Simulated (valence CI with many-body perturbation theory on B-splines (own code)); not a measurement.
The numbers below are computed, except where a source is named.
Level structure of Bk⁸⁴⁺

Method: valence CI with perturbative core correlation (CI+MBPT): three valence electrons over a frozen Dirac-Fock core [Ne], a basis of 11 s, 11 p, 10 d, 8 f, 5 g, 2 h functions for each j, with the one-electron correlation potential Σ1 (screened to all orders), the two-electron term Σ2, the three-electron term Σ3, Breit, model QED; selected single and double excitations, second order for the rest, scaled by the run's own slope (own B-spline code, finite nucleus).

The last digits are not significant, and no measured levels were compared; by estimate large intervals hold to a few tenths of a per cent, small ones and those within an open d or f shell to about a per cent.

Levels 91 to 135 of 157, with energies above the lowest level, (3s^2 3p1/2) J=1/2. "Leading %" is the weight of the configuration and term that name the level; weights of strongly mixed levels are sums over their largest components and can fall short. In the jj column 3d3/2^4 stands for four electrons in 3d with j = 3/2.

```
No.  Configuration  Term     J  E (eV)  Leading %  Second component                 Leading jj
 91         3p2.3d    2F   5/2  5000.1         28    28 % 3p2.3d 4D       3p3/2^2 3d3/2 (99 %)
 92         3p2.3d    2F   7/2  5001.7         41    29 % 3p2.3d 2G      3p3/2^2 3d3/2 (100 %)
 93         3p2.3d    4P   1/2  5001.8         51    23 % 3p2.3d 2P      3p3/2^2 3d3/2 (100 %)
 94         3p2.3d    2D   3/2  5031.6         70    13 % 3p2.3d 4D       3p3/2^2 3d3/2 (99 %)
 95         3p2.3d    2F   7/2  5256.4         50    40 % 3p2.3d 4D      3p3/2^2 3d5/2 (100 %)
 96         3p2.3d    4F   9/2  5256.9         65    35 % 3p2.3d 2G      3p3/2^2 3d5/2 (100 %)
 97         3p2.3d    2P   1/2  5275.1         63    23 % 3p2.3d 2S      3p3/2^2 3d5/2 (100 %)
 98         3p.3d2   4F°   3/2  5284.7         30   27 % 3p.3d2 4D°      3p3/2 3d3/2^2 (100 %)
 99         3p.3d2   4F°   5/2  5294.7         32   20 % 3p.3d2 2F°       3p3/2 3d3/2^2 (99 %)
100         3p.3d2   2G°   7/2  5294.9         35   28 % 3p.3d2 2F°       3p3/2 3d3/2^2 (99 %)
101         3p.3d2   4D°   1/2  5296.1         70   26 % 3p.3d2 2P°      3p3/2 3d3/2^2 (100 %)
102         3p2.3d    2D   5/2  5300.7         74    18 % 3p2.3d 4D      3p3/2^2 3d5/2 (100 %)
103         3p2.3d    2P   3/2  5312.7         46    25 % 3p2.3d 2D       3p3/2^2 3d5/2 (99 %)
104         3p2.3d    2D   5/2  5317.8         52    23 % 3p2.3d 4P       3p3/2^2 3d5/2 (99 %)
105         3p.3d2   2P°   3/2  5334.1         38   18 % 3p.3d2 4P°       3p3/2 3d3/2^2 (99 %)
106         3p.3d2   4G°   9/2  5544.6         60   21 % 3p.3d2 2G°  3p3/2 3d3/2 3d5/2 (100 %)
107         3p.3d2   4F°   7/2  5552.9         33   23 % 3p.3d2 4D°  3p3/2 3d3/2 3d5/2 (100 %)
108         3p.3d2   2H°  11/2  5568.7         73   27 % 3p.3d2 4G°   3p3/2 3d3/2 3d5/2 (99 %)
109         3p.3d2   4P°   5/2  5571.1         47   28 % 3p.3d2 4D°  3p3/2 3d3/2 3d5/2 (100 %)
110         3p.3d2   4D°   3/2  5571.9         45   37 % 3p.3d2 2D°  3p3/2 3d3/2 3d5/2 (100 %)
111         3p.3d2   4D°   5/2  5572.3         48   29 % 3p.3d2 2F°  3p3/2 3d3/2 3d5/2 (100 %)
112         3p.3d2   2S°   1/2  5572.3         41   26 % 3p.3d2 4P°  3p3/2 3d3/2 3d5/2 (100 %)
113         3p.3d2   2G°   7/2  5579.4         41   21 % 3p.3d2 4D°  3p3/2 3d3/2 3d5/2 (100 %)
114         3p.3d2   2G°   7/2  5596.1         39   23 % 3p.3d2 4F°   3p3/2 3d3/2 3d5/2 (99 %)
115         3p.3d2   2D°   5/2  5597.8         48   18 % 3p.3d2 4D°   3p3/2 3d3/2 3d5/2 (99 %)
116         3p.3d2   2G°   9/2  5603.1         71   18 % 3p.3d2 2H°  3p3/2 3d3/2 3d5/2 (100 %)
117         3p.3d2   2P°   3/2  5603.7         35   28 % 3p.3d2 4S°   3p3/2 3d3/2 3d5/2 (99 %)
118            3d3    2D   3/2  5604.9         43       38 % 3d3 4F            3d3/2^3 (100 %)
119         3p.3d2   2D°   3/2  5617.0         55   16 % 3p.3d2 4P°   3p3/2 3d3/2 3d5/2 (99 %)
120         3p.3d2   2F°   5/2  5624.1         71   18 % 3p.3d2 2D°  3p3/2 3d3/2 3d5/2 (100 %)
121         3p.3d2   2P°   1/2  5630.3         74   12 % 3p.3d2 4D°   3p3/2 3d3/2 3d5/2 (99 %)
122         3p.3d2   4G°  11/2  5827.1         73   27 % 3p.3d2 2H°       3p3/2 3d5/2^2 (99 %)
123         3p.3d2   2D°   5/2  5844.5         51   20 % 3p.3d2 4P°      3p3/2 3d5/2^2 (100 %)
124         3p.3d2   2F°   7/2  5847.2         50   41 % 3p.3d2 4D°      3p3/2 3d5/2^2 (100 %)
125         3p.3d2   4F°   9/2  5851.5         54   41 % 3p.3d2 2G°      3p3/2 3d5/2^2 (100 %)
126         3p.3d2   2P°   1/2  5873.4         64   22 % 3p.3d2 2S°      3p3/2 3d5/2^2 (100 %)
127            3d3    4F   5/2  5874.4         78       20 % 3d3 2D      3d3/2^2 3d5/2 (100 %)
128            3d3    4P   3/2  5883.8         38       35 % 3d3 4F      3d3/2^2 3d5/2 (100 %)
129            3d3    2H   9/2  5885.2         51       40 % 3d3 2G      3d3/2^2 3d5/2 (100 %)
130            3d3    2G   7/2  5888.4         51       25 % 3d3 2F      3d3/2^2 3d5/2 (100 %)
131            3d3    4P   1/2  5892.3         55       45 % 3d3 2P      3d3/2^2 3d5/2 (100 %)
132         3p.3d2   2F°   7/2  5893.3         51   21 % 3p.3d2 4D°       3p3/2 3d5/2^2 (99 %)
133         3p.3d2   2D°   5/2  5898.4         60   15 % 3p.3d2 2F°      3p3/2 3d5/2^2 (100 %)
134         3p.3d2   2P°   3/2  5898.9         66   11 % 3p.3d2 2D°      3p3/2 3d5/2^2 (100 %)
135         3p.3d2   2P°   3/2  5917.4         50   29 % 3p.3d2 2D°       3p3/2 3d5/2^2 (99 %)
```

Where two levels of one J and parity lie close, their mixing, g and order are uncertain.

The run behind this took 51 s of wall time on one thread of Intel Xeon Platinum 8559C (Emerald Rapids). The host was shared with other jobs, which can slow a run.
